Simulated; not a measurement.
Reactions of `CB(N)Br`.

Program: an electronic-structure code. Geometries: PBE0-D4/def2-TZVP. ΔE: electronic, gas phase. CBS: MP2 limit from def2 TZ/QZ plus the TZ coupled-cluster correction, frozen cores. This one scheme is used for every species. Functionals use def2-TZVPP. B3LYP here is the variant with VWN-RPA as its local correlation; programs differ in this. For Br outer-core shells are correlated without core-valence functions, which leaves a few kJ/mol of doubt a bond. Scalar relativity is left out up to krypton. One conformer a species, not always the lowest.

```json
{"reaction": "`CB(N)Br` + `FC1BN1` → `CN1BC1F` + `NBBr`", "CCSD(T)/CBS(def2) (kcal/mol)": "14.2"}
{"reaction": "`CB(N)Br` + HCl → `CB(N)Cl` + HBr", "CCSD(T)/CBS(def2) (kcal/mol)": "?"}
{"reaction": "`CB(N)Br` + NH₃ → `NB(N)Br` + CH₄", "CCSD(T)/CBS(def2) (kcal/mol)": "-19.9"}
{"reaction": "`CB(N)Br` + PH₃ → `CB(N)P` + HBr", "CCSD(T)/CBS(def2) (kcal/mol)": "18.2"}
```

(1) Fill in the missing values. (Estimate.)

Largest T1 diagnostic: 0.014, for `FC1BN1`.

Results:

(1) The program gave: `CB(N)Br` + HCl → `CB(N)Cl` + HBr: -1.1 kcal/mol.

Wall-clock times of runs on species here (2 to 11 atoms): PBE0-D4/def2-TZVPP single point (12 runs), 0.2 to 9.6 s each; PBE0-D4/def2-TZVP vibrational analysis (12 runs), 1.5 s to 9.2 min each. They ran on 2 to 4 threads of various AMD EPYC and Arm Neoverse processors (where recorded). Some hosts were shared, so the times are rough. The program was a development build.
